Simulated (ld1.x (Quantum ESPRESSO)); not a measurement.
# Building the TM potential for Ra (Z = 88) (PBE, fully relativistic).

```json
{
 "Element": "Ra",
 "Generator": "ld1.x (Quantum ESPRESSO) 7.5",
 "Type": "norm-conserving Troullier–Martins (Kleinman–Bylander form)",
 "Functional": "PBE",
 "Relativity": "fully relativistic",
 "Frozen core": "[Rn]",
 "Valence charge": "2",
 "Reference configuration": "6d1 7s1 7p0",
 "Partial waves": "7s (bound): rc 3.00 bohr; 7p (bound, empty): rc 3.70 bohr; 6d (bound): rc 4.20 bohr",
 "Local potential": "all-electron potential smoothed inside 2.08 bohr (lloc = -1)",
 "Core correction": "none"
}
```

Open shells are filled in proportion to 2j + 1 (rel_dist='average').

All-electron outer shells of the reference configuration (PBE, scalar-relativistic, ld1.x):

```csv
shell,level (eV),outermost node (bohr),outermost maximum (bohr)
6s,-34.49,0.86,1.53
6p,-16.17,0.98,1.84
7s,-3.12,2.00,4.10
6d,-1.13,1.22,3.07
7p,-0.98,2.58,5.96
```

Calculated quality:

| Quantity | Value |
| --- | --- |
| Cutoffs needed | 8 Ry and 10 Ry (the cutoffs (Ry, on a coarse ladder) from which the occupation-weighted sum of valence levels, in a spherical-Bessel basis at the reference potential, stays within 10 and 1 mRy of its value at 400 Ry) The cutoffs count occupied waves only; the empty 7p level needs 12 Ry at the loose tolerance. |
| Ghost test | ghost states, extra bound levels that the all-electron valence spectrum of the same l lacks: s at -55.4 eV, p1/2 at -26.2 eV, p3/2 at -16.4 eV; a true bound ghost makes a file unfit for plane-wave use (spherical-Bessel basis up to 400 Ry, 20 bohr box) |
| Largest excitation error | +292 meV (all-electron minus pseudo) for 6d0 7s0 7p2, out of 7 test configurations |

Generation and tests took about 2.3 s on one core of a shared server CPU.
